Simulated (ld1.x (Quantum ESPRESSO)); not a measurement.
# Configuration tests for protactinium (TM)

Pa, norm-conserving Troullier–Martins (Kleinman–Bylander form), made with ld1.x (Quantum ESPRESSO) 7.5 (PBE, scalar-relativistic). Core [Rn], reference 5f2 6d1 7s2 7p0. Waves: 7s (bound): rc 3.70 bohr; 7p (bound, empty): rc 4.10 bohr; 5f (bound): rc 1.60 bohr; 6d (bound): rc 3.15 bohr. Local part: the d channel. Core correction: a·sin(br)/r model core inside 0.90 bohr.

Energies are relative to the spin-unpolarised reference configuration 5f2 6d1 7s2 7p0; without spin polarisation the order of configurations can differ from experiment. Not all tests gave a result: 1 of 7 tests not solved or not reliable. Left out of the table: 5f3 6d0 7s2 7p0 (solver errors, printed error -111 eV). The frozen-core shift is the all-electron ΔE with the core orbitals held at their reference shape minus the fully relaxed ΔE.

| valence configuration | charge | ΔE all-electron (eV) | error AE − PS (meV) | frozen-core shift (meV) |
| --- | --- | --- | --- | --- |
| 5f2 6d1 7s1 7p0 | +1 | 6.588 | -16 | +9.5 |
| 5f2 6d1 7s0 7p0 | +2 | 18.413 | -71 | +58 |
| 5f2 6d0 7s0 7p0 | +3 | 36.300 | -294 | +336 |
| 5f2 6d1.5 7s1.5 7p0 | 0 | 0.914 | -6.9 | +3.0 |
| 5f2 6d2 7s0 7p0 | +1 | 7.989 | -53 | +14 |
| 5f2 6d2 7s1 7p0 | 0 | 1.860 | -22 | +9.0 |

Levels in the configuration 5f2 6d2 7s1 7p0:

| level | all-electron (eV) | pseudo (eV) |
| --- | --- | --- |
| 5f | -1.580 | -1.410 |
| 6d | -1.918 | -1.900 |
| 7s | -3.840 | -3.857 |

These tests converged, but a pseudo level misses the all-electron one widely, so the file describes the atom poorly there or has found another state: 5f2 6d0 7s0 7p0: empty 7s by 4.3 eV.

Note: ghost state, extra bound levels that the all-electron valence spectrum of the same l lacks: s at -9.2 eV. A true bound ghost makes a file unfit for plane-wave use.

Time and hardware: the calculation behind this needed 4.5 s of wall time on one thread (processor not recorded).
